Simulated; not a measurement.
Consider the ligand exchange at the Si–C bond: `O[SiH2]C[SiH2]Cl` + arsine → `O[SiH2][AsH2]` + `C[SiH2]Cl`.

Isolated molecules relaxed with PBE0-D4/def2-TZVP; ΔE leaves out vibrations. CBS: MP2 limit from def2 TZ/QZ plus the TZ coupled-cluster correction, frozen cores. DFT in def2-TZVPP. For As outer-core shells are correlated without core-valence functions, which leaves a few kJ/mol of doubt a bond. Scalar relativity is left out up to krypton. Each species was taken in one conformer, which may not be the lowest.

Is it downhill or uphill in electronic energy at CCSD(T)/CBS, and by how much? (An estimate is asked.)

Computed: Downhill: ΔE = -18.1 kJ/mol.

What do these levels give: B2PLYP, PBE, MP2/def2-TZVPP, CCSD/def2-TZVPP, MP2/CBS(def2), CCSD/CBS(def2)? (An estimate is asked.)

The calculation gave: B2PLYP -20.2, PBE -26.2, MP2/def2-TZVPP -16.7, CCSD/def2-TZVPP -15.7, MP2/CBS(def2) -19.5, CCSD/CBS(def2) -18.5 kJ/mol.

Largest T1 diagnostic among the species: 0.011.

The D4 term adds +4.3 kJ/mol with B3LYP and +2.7 kJ/mol with PBE0; it sums over pairs of atoms, weighted by their polarisabilities, and B3LYP, whose exchange is more repulsive, gets the larger term.

B3LYP here is the variant with VWN-RPA as its local correlation; programs differ in this.

Wall-clock times of runs on species here (4 to 12 atoms): PBE0-D4/def2-TZVPP single point (4 runs), 0.35 to 5.5 s each on 2 to 4 threads; PBE0-D4/def2-TZVP vibrational analysis (3 runs), 4.7 to 95 s each on 2 threads. They ran on AMD EPYC 7B13 or Arm Neoverse V2 (where recorded). Some hosts were shared, so the times are rough. The program was a development build.
